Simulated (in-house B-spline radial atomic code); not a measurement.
Orbital energies and mean radii along the 14-electron series, configuration [Ne] 3s2 3p2. The effective charge is n√(-2ε), a non-relativistic measure. Computed with an all-electron radial atomic-structure program (B-spline basis): non-relativistic Hartree-Fock, average of the configuration, point nuclei.

For ions that NIST doesn't list, the configuration is carried over from the isoelectronic series.

This level leaves out relativity, spin-orbit splitting included, which matters for heavy ions.

```csv
ion,Z,energy of 3s (Eh),mean radius of 3s (bohr),energy of 2s (Eh),mean radius of 2s (bohr),energy of 1s (Eh),mean radius of 1s (bohr),energy of 3p (Eh),mean radius of 3p (bohr),effective charge of 3s
Db91+,105,-505.77,0.13726,-1198.03,0.059106,-5224.63,0.014381,-498.47,0.12869,95.415
Sg92+,106,?,?,?,?,?,?,?,?,?
Bh93+,107,-527.22,0.13452,-1247.49,0.057964,-5430.96,0.01411,-519.76,0.12609,97.416
Hs94+,108,-538.11,0.13319,-1272.59,0.05741,-5535.62,0.013979,-530.57,0.12483,98.417
Mt95+,109,?,?,?,?,?,?,?,?,?
Ds96+,110,-560.22,0.13061,-1323.55,0.056332,-5747.95,0.013723,-552.53,0.12239,100.42
Rg97+,111,-571.44,0.12936,-1349.4,0.055808,-5855.62,0.013599,-563.67,0.1212,101.42
Cn98+,112,-582.78,0.12813,-1375.51,0.055294,-5964.28,0.013476,-574.93,0.12003,102.42
Fl100+,114,?,?,?,?,?,?,?,?,?
Mc101+,115,-617.44,0.12458,-1455.32,0.053806,-6296.28,0.013123,-609.37,0.11667,105.42
Lv102+,116,-629.22,0.12344,-1482.42,0.053328,-6408.94,0.013009,-621.07,0.11559,106.42
Ts103+,117,-641.11,0.12232,-1509.77,0.052858,-6522.6,0.012897,-632.88,0.11453,107.42
Og104+,118,-653.11,0.12122,-1537.38,0.052397,-6637.27,0.012787,-644.8,0.11349,108.43
```

**Question.** Fill in the row of Sg92+.

**Answer.** energy of 3s (Eh): -516.44; mean radius of 3s (bohr): 0.13588; energy of 2s (Eh): -1222.63; mean radius of 2s (bohr): 0.05853; energy of 1s (Eh): -5327.29; mean radius of 1s (bohr): 0.014244; energy of 3p (Eh): -509.06; mean radius of 3p (bohr): 0.12738; effective charge of 3s: 96.415.

**Question.** Fill in the row of Mt95+.

**Answer.** energy of 3s (Eh): -549.11; mean radius of 3s (bohr): 0.13189; energy of 2s (Eh): -1297.94; mean radius of 2s (bohr): 0.056866; energy of 1s (Eh): -5641.29; mean radius of 1s (bohr): 0.01385; energy of 3p (Eh): -541.49; mean radius of 3p (bohr): 0.1236; effective charge of 3s: 99.418.

**Question.** Fill in the row of Fl100+.

**Answer.** energy of 3s (Eh): -605.78; mean radius of 3s (bohr): 0.12574; energy of 2s (Eh): -1428.46; mean radius of 2s (bohr): 0.054293; energy of 1s (Eh): -6184.61; mean radius of 1s (bohr): 0.013239; energy of 3p (Eh): -597.78; mean radius of 3p (bohr): 0.11777; effective charge of 3s: 104.42.

**Question.** How does the screening of 3s change?

**Answer.** Z less the effective charge goes from 9.59 at Z = 105 to 9.57 at Z = 118.

Cost: 13 timed runs behind this took 0.02 to 0.04 s of wall time each (median 0.03 s), on one thread (processor not recorded).
